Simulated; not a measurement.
Species: Pr3+. Configuration: [Xe] 4f1.75 5d0.25 (fractional occupations, a model configuration). Calculated with a radial shooting solver on a logarithmic mesh with Libxc functionals: Dirac Kohn-Sham, exchange-only LDA, spin-unpolarised, spherical densities, finite nucleus; open shells fill j = l - 1/2 first; Fermi nuclear charge, rms radius 4.8919 fm.

Radial electron density D(r) = 4 pi r^2 rho(r):

r (bohr)  D(r) (e/bohr)
0.001744          7.479
0.002014          9.395
0.002326          11.74
0.002708          14.77
0.003128          18.23
0.003612          22.33
0.004171          27.11
0.004817          32.59
0.005564          38.71
0.006425          45.37
0.007421          52.37
0.00857           59.40
0.009897          66.05
0.01143           71.83
0.0132            76.21
0.01524           78.76
0.01761           79.22
0.02033           77.71
0.02348           74.82
0.02734           71.51
0.03157           69.67
0.03646           70.57
0.04211           75.04
0.04863           82.74
0.05616           91.82
0.06486           99.28
0.07491           102.0
0.08651           98.50
0.09991           89.98
0.1154            80.63
0.1333            75.53
0.1539            77.37
0.1777            83.87
0.2053            88.45
0.237             84.44
0.276             69.37
0.3187            50.80
0.3681            36.93
0.4251            32.65
0.4909            35.46
0.5669            38.34
0.6547            36.04
0.7562            28.72
0.8733            20.21
1.009             13.96
1.165             10.71
1.345             9.140
1.553             7.685
1.794             5.764
2.072             3.684
2.393             1.969
2.786            0.8277
3.217            0.2986
3.715           0.08944
4.291           0.02274
4.955          0.005047
5.723         0.0009763
6.609         0.0001553

D(r) has 4 maxima, at r = 0.0169, 0.0743, 0.209, 0.576 bohr, and minima at 0.0326, 0.138, 0.422 bohr, inside which lie 2.01, 11.18, 29.02 electrons.

The calculation behind this took 0.22 s on one thread of Arm Neoverse N1. The host was shared with other jobs, which can slow a run.
